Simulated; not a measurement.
Question: All-electron atom: the lawrencium ion Lr102+ in 1s1 (the NIST ground configuration). All-electron calculation, scalar-relativistic Kohn-Sham, PBE, spin-unpolarised, spherical densities, point nucleus; without spin polarisation the odd electron is poorly described. Program: a radial shooting solver on a logarithmic mesh with Libxc functionals. Some entries of the table are withheld. Estimate them.

orbital,occ.,eigenvalue (hartree),r(max) (bohr)
1s,1,(1),(2)
2s,0,(3),(4)
2p,0,(5),(6)

Answer: 
(1) 1s eigenvalue (hartree): -6352.394
(2) 1s r(max) (bohr): 0.006406
(3) 2s eigenvalue (hartree): -1652.116
(4) 2s r(max) (bohr): 0.03872
(5) 2p eigenvalue (hartree): -1420.176
(6) 2p r(max) (bohr): 0.03390

Timing: the calculation behind this took 0.03 s of wall time on one thread (processor not recorded).
